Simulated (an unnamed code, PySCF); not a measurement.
Pulling on the B1–H2 bond in BH5O (SMILES B.O) (multiplicity 1 held, fragments rigid). Energies count from the point at 1.199 Å.
Geometry at that point (charge 0, multiplicity 1):
```xyz
7

B      0.87513     0.07070     0.37828
H      1.25509    -1.06675     0.38231
H      1.39181     0.79227    -0.43629
H      0.66168     0.56389     1.45037
O     -0.73149    -0.11392    -0.23248
H     -0.68943    -0.48883    -1.12210
H     -1.14292     0.75733    -0.30587
```

U- levels take the lowest unrestricted solution at each point, which mixes spins at long bonds. Active spaces are followed from a long bond inwards. Curves can end on different states.

Cores are frozen in the correlated methods. Rows in 3-21G, 6-31G* carry no dispersion term and start afresh at each structure (6-31G* with six Cartesian d functions).

Run with the unnamed code; PySCF for 3-21G rows, 6-31G* rows.

| level | energy at R = 3.838 Å (kcal/mol) |
|---|---|
| R-HF/3-21G | 173.36 |
| R-HF/6-31G* | 170.69 |
| U-r2SCAN/cc-pVTZ | 103.50 |
| U-wB97X-V/cc-pVTZ | 110.97 |
| U-SCS-MP2/cc-pVTZ | 110.01 |
| U-CCSD/cc-pVTZ | 108.96 |
| U-CCSD(T)/cc-pVTZ | 109.36 |
| CASSCF(2,2)/cc-pVTZ | 96.03 |
| FIC-MRCISD on CASSCF(2,2)/cc-pVTZ | … |

Q: What belongs in the gaps?

A: 
- FIC-MRCISD on CASSCF(2,2)/cc-pVTZ, energy at R = 3.838 Å (kcal/mol): 106.65

Doubts at one or more of the structures used: a restricted determinant that unrestricted orbitals would lower (R-HF/3-21G, R-HF/6-31G*); a spin-contaminated determinant (U-r2SCAN/cc-pVTZ, U-wB97X-V/cc-pVTZ, U-SCS-MP2/cc-pVTZ, U-CCSD/cc-pVTZ, U-CCSD(T)/cc-pVTZ).
